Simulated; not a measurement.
Consider the substitution at a C–N bond: `NCCC=O` + HBr → `O=CCCBr` + NH₃.

Computed with an electronic-structure code on PBE0-D4/def2-TZVP structures; ΔE is electronic, products minus reactants. CCSD(T)/CBS adds triple-zeta CCSD(T) − MP2 to the extrapolated MP2 energy (def2 sets, frozen cores). This one scheme is used for every species. Functionals use def2-TZVPP. B3LYP here is the variant with VWN-RPA as its local correlation; programs differ in this. For Br outer-core shells are correlated without core-valence functions, which leaves a few kJ/mol of doubt a bond. Scalar relativity is left out up to krypton. Each species was taken in one conformer, which may not be the lowest.

```csv
level,ΔE (kJ/mol),difference from CCSD(T)/CBS
PBE-D4,-23.1,2.0
r2SCAN-D4,-23.0,2.1
PBE0-D4,-20.5,4.6
B3LYP-D4,-22.6,2.5
ωB97X-V,-18.8,6.3
PBE,-21.0,4.1
r2SCAN,-22.7,2.4
PBE0,-18.6,6.5
B3LYP,-18.9,6.2
HF/def2-TZVPP,-13.3,11.8
CCSD/def2-TZVPP,-20.2,4.9
HF/def2-QZVPP,-12.8,12.3
MP2/def2-QZVPP,-29.6,-4.5
SCS-MP2/def2-QZVPP,-26.5,-1.4
HF/CBS(def2),-12.7,12.4
MP2/CBS(def2),-30.8,-5.7
CCSD(T)/CBS,-25.1,0
```

Largest T1 diagnostic among the species: 0.012.

The D4 term adds −3.8 kJ/mol with B3LYP and −1.9 kJ/mol with PBE0; it sums over pairs of atoms, weighted by their polarisabilities, and B3LYP, whose exchange is more repulsive, gets the larger term. In def2-TZVPP, CCSD(T) changes the Hartree–Fock value by −9.2 kJ/mol (the triples alone add −2.3 kJ/mol) and MP2 changes it by −15.0 kJ/mol.

CCSD(T)/CBS has its own doubt, a few kJ/mol and more with outer-core shells, so smaller differences from it don't rank the levels.

Wall-clock times of runs on species here (2 to 12 atoms): PBE0-D4/def2-TZVPP single point (4 runs), 0.46 to 11 s each on 2 to 4 threads; r2SCAN-D4/def2-TZVPP single point (4 runs), 1.1 to 9.5 s each on 2 to 4 threads; CCSD(T)/def2-QZVPP single point (2 runs), 6.5 to 10 s each on 2 threads; CCSD(T)/def2-TZVPP single point (4 runs), 0.89 s to 3.9 min each on 2 to 4 threads. They ran on various AMD EPYC and Arm Neoverse processors. The hosts were shared, and the program was a development build.
